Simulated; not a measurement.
Results of a calculation; reference values are marked as such.
Species: Re4+. Configuration: [Xe] 4f14 5d3.

Code: a radial shooting solver on a logarithmic mesh with Libxc functionals. Model: Dirac Kohn-Sham, exchange-only B88, spin-unpolarised, spherical densities, finite nucleus; open shells fill j = l - 1/2 first; Fermi nuclear charge, rms radius 5.3698 fm.

Energy parts (hartree):
part                   energy
total             -16708.7207
kinetic            18890.5765
electron-nucleus  -41684.8123
Hartree             6414.1147
exchange            -328.5996

Orbitals (lengths in bohr, moments of r in powers of bohr):
| orbital | occ. | eigenvalue (hartree) | <r> |
|---|---|---|---|
| 1s1/2 | 2 | -2630.614 | 0.01804 |
| 2s1/2 | 2 | -457.1187 | 0.07559 |
| 2p1/2 | 2 | -437.5856 | 0.06246 |
| 2p3/2 | 4 | -384.6643 | 0.07053 |
| 3s1/2 | 2 | -107.0287 | 0.1969 |
| 3p1/2 | 2 | -98.28421 | 0.1870 |
| 3p3/2 | 4 | -86.79194 | 0.2019 |
| 3d3/2 | 4 | -72.06224 | 0.1765 |
| 3d5/2 | 6 | -69.56719 | 0.1811 |
| 4s1/2 | 2 | -23.57220 | 0.4405 |
| 4p1/2 | 2 | -19.92001 | 0.4450 |
| 4p3/2 | 4 | -17.23746 | 0.4784 |
| 4d3/2 | 4 | -11.23173 | 0.4934 |
| 4d5/2 | 6 | -10.73609 | 0.5048 |
| 5s1/2 | 2 | -4.68498 | 1.030 |
| 5p1/2 | 2 | -3.56885 | 1.122 |
| 4f5/2 | 6 | -3.17487 | 0.5745 |
| 5p3/2 | 4 | -3.15170 | 1.215 |
| 4f7/2 | 8 | -3.08232 | 0.5831 |
| 5d3/2 | 3 | -1.65883 | 1.590 |
| 5d5/2 | 0 | -1.61417 | 1.629 |
| 6s1/2 | 0 | -1.42088 | 2.407 |
| 6p1/2 | 0 | -1.14246 | 2.732 |
| 6p3/2 | 0 | -1.07008 | 2.904 |

The highest occupied level is 5d3/2 at -45.139 eV. The electron density at the nucleus is 1.547e+06 e/bohr^3.

Time and hardware: the calculation behind this took 0.25 s on one thread (processor not recorded).
